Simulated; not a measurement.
Values are calculated unless marked as measured or tabulated.
All-electron atom: the actinium ion Ac53+ in [Kr] (the NIST ground configuration).

Level of theory: Dirac Kohn-Sham, relativistic LDA (MacDonald-Vosko exchange, VWN5 correlation), spin-unpolarised, spherical densities, finite nucleus; Fermi nuclear charge, rms radius 5.6697 fm (a radial shooting solver on a logarithmic mesh with Libxc functionals).

Energy parts (hartree):
| part | energy |
|---|---|
| total | -23582.0705 |
| kinetic | 28643.1941 |
| electron-nucleus | -56379.3932 |
| Hartree | 4415.8589 |
| exchange-correlation | -261.7303 |

Orbitals (lengths in bohr, moments of r in powers of bohr):
orbital  occ.  eigenvalue (hartree)      <r>  small-component weight
1s1/2       2             -3998.790  0.01441                1.17e-01
2s1/2       2             -824.1654  0.05967                2.75e-02
2p1/2       2             -798.8394  0.04851                2.76e-02
2p3/2       4             -681.0629  0.05823                2.37e-02
3s1/2       2             -280.3757   0.1532                9.65e-03
3p1/2       2             -269.0826   0.1438                9.60e-03
3p3/2       4             -241.2171   0.1604                8.50e-03
3d3/2       4             -223.4409   0.1382                8.35e-03
3d5/2       6             -217.5803   0.1431                8.07e-03
4s1/2       2             -133.0396   0.3067                4.30e-03
4p1/2       2             -128.0338   0.3014                4.23e-03
4p3/2       4             -118.6897   0.3256                3.87e-03
4d3/2       0             -110.9984   0.3113                3.71e-03
4d5/2       0             -109.0286   0.3179                3.63e-03
5s1/2       0             -77.31702   0.5189                2.39e-03

The highest occupied level is 4p3/2 at -3229.7 eV. For comparison, the ionisation energy in NIST's Atomic Spectra Database is 3264 eV (theoretical). In exact Kohn-Sham theory the highest level is minus the ionisation energy, but local and semilocal functionals leave it too shallow, through self-interaction and a potential that decays too fast; potentials with the right tail come closer. The density falls to 0.001 e/bohr^3 at r = 0.84 bohr.

Run time: the run behind this took 0.08 s (wall time) on one thread (processor not recorded).
